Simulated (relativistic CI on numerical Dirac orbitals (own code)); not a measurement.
## Cn XCIV: sensitivity of the levels to the model

Base calculation: Dirac-Coulomb-Breit CI, separate exchange-only KLI orbitals for each configuration, model QED, unscaled Slater integrals.

Configurations in the expansion (outside the closed core [Ne]): 3s2 3p6 3d, 3s2 3p5 3d2, 3s 3p6 3d2, 3s2 3p6 4s, 3s2 3p6 4p, 3s2 3p6 4d, 3s2 3p5 3d 4s, 3s2 3p6 4f, 3s2 3p5 3d 4p, 3p6 3d3, 3p5 3d4, 3p5 3d3 4s. Double excitations out of closed p, d and f shells are left out; levels of such configurations are missing from the list, as are those of other unlisted configurations, and high levels can miss mixing partners. These lack a partner that the ground configuration has and come out too high: 3s2 3p5 3d 4p.

Variants: (1) Breit term removed; (2) QED terms removed. Shifts of the energy above 3s2 3p6 3d 2D_3/2, in eV, for the lowest level and the first level of each name with at least 55 % of one term (blank where a level changes its place among those of its configuration and J or its character, or is not in the variant):

```
               Level     Base    Δ(1)    Δ(2)
   3s2 3p6 3d 2D_3/2     0.00    0.00    0.00
 3s2 3p5 3d2 4D°_1/2   452.28   +2.11   +5.99
   3s2 3p6 3d 2D_5/2   523.96   +8.80   -0.97
 3s2 3p5 3d2 4G°_9/2   958.64  +15.56   +5.05
3s2 3p5 3d2 2H°_11/2   975.09  +19.97   +5.05
 3s2 3p5 3d2 2G°_9/2  1006.68  +16.34   +5.05
 3s2 3p5 3d2 2F°_5/2  1049.91  +13.89   +5.05
 3s2 3p5 3d2 2P°_1/2  1059.33  +10.56   +5.06
3s2 3p5 3d2 4G°_11/2  1479.59  +26.03   +4.11
   3s 3p6 3d2 4F_3/2  3781.09  +10.95  +25.70
 3s2 3p5 3d2 2H°_9/2  3887.39  +47.75   +6.31
   3s 3p6 3d2 4F_7/2  4298.45  +22.41  +24.76
   3s 3p6 3d2 4P_3/2  4316.95  +17.89  +24.76
   3s 3p6 3d2 2G_9/2  4325.29  +26.13  +24.76
   3s 3p6 3d2 2F_5/2  4333.59  +21.06  +24.76
   3s 3p6 3d2 2G_7/2  4341.94  +23.15  +24.76
   3s 3p6 3d2 2P_1/2  4359.15  +16.82  +24.76
   3s 3p6 3d2 4F_9/2  4821.76  +32.48  +23.81
```

At this charge energies of transitions that change n are usually good to better than 1 %, and those within a shell (Δn = 0) to a few per cent.

Ionisation energy from the two ground configurations alone: base 14836.8 eV; Breit term removed 14856.4 eV.

LS names give the leading component of a level, which can be under half, so a name can repeat, a term be missing and a line seem to break the LS rules.

Time and hardware: 3 timed runs behind this took 0.24 to 0.4 s of wall time each, on one thread of Intel Xeon 6975P-C (Granite Rapids). The hosts were shared with other jobs, which can slow a run.
